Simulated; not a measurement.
Reactions of H3IO3Ti (`[OH][Ti]([OH])([OH])[I]`).

Isolated molecules relaxed with PBE0-D4/def2-TZVP; ΔE leaves out vibrations. CBS: MP2 limit from def2 TZ/QZ plus the TZ coupled-cluster correction, frozen cores. This one scheme is used for every species. DFT in def2-TZVPP. B3LYP here is the variant with VWN-RPA as its local correlation; programs differ in this. def2 core potentials past Kr. For Cd, I, Se, Sn, Ti outer-core shells are correlated without core-valence functions, which leaves a few kJ/mol of doubt a bond. Scalar relativity is left out up to krypton. One conformer a species, not always the lowest.

```
                                                                                                                                                       reaction  CCSD(T)/CBS(def2) (eV)
`[OH][Ti]([OH])([OH])[I]` + `CC1=CC(C(F)(F)F)=[O+][Ti-]([Cl])([Cl])([Cl])[O]1` → `CC1=CC(C(F)(F)F)=[O+][Ti-]([OH])([OH])([OH])[O]1` + `[Cl][Ti]([Cl])([Cl])[I]`                       ?
                                                                                               `[OH][Ti]([OH])([OH])[I]` + H–F → `[OH][Ti]([OH])([F])[I]` + H₂O                   -0.41
                                                                          `[OH][Ti]([OH])([OH])[I]` + `[OH][Cd][F]` → `[OH][Ti]([OH])([F])[I]` + `[OH][Cd][OH]`                   -0.11
                                                              `[OH][Ti]([OH])([OH])[I]` + `CC(C)[O][SnH2][F]` → `CC(C)[O][Ti]([OH])([OH])[OH]` + `[F][SnH2][I]`                   -0.69
                                                                                            `[OH][Ti]([OH])([OH])[I]` + H₂Se → `[OH][Ti]([OH])([OH])[SeH]` + HI                    0.49
```

Fill in the missing values. (An estimate is asked.)

Computed: `[OH][Ti]([OH])([OH])[I]` + `CC1=CC(C(F)(F)F)=[O+][Ti-]([Cl])([Cl])([Cl])[O]1` → `CC1=CC(C(F)(F)F)=[O+][Ti-]([OH])([OH])([OH])[O]1` + `[Cl][Ti]([Cl])([Cl])[I]`: -0.07 eV.

Largest T1 diagnostic: 0.024, for `[Cl][Ti]([Cl])([Cl])[I]`.

Wall times of runs on species here (2 to 21 atoms): PBE0-D4/def2-TZVPP single point (15 runs), 0.15 to 9.5 s each on 2 to 11 threads, plus one NVIDIA H100 GPU for 5 of the runs; PBE0-D4/def2-TZVP vibrational analysis (11 runs), 0.8 s to 2.7 min each on 2 to 4 threads, plus one NVIDIA H100 GPU for one of the runs. They ran on various AMD EPYC and Arm Neoverse processors (where recorded). Some hosts and some GPUs were shared with other jobs. The program was a development build.
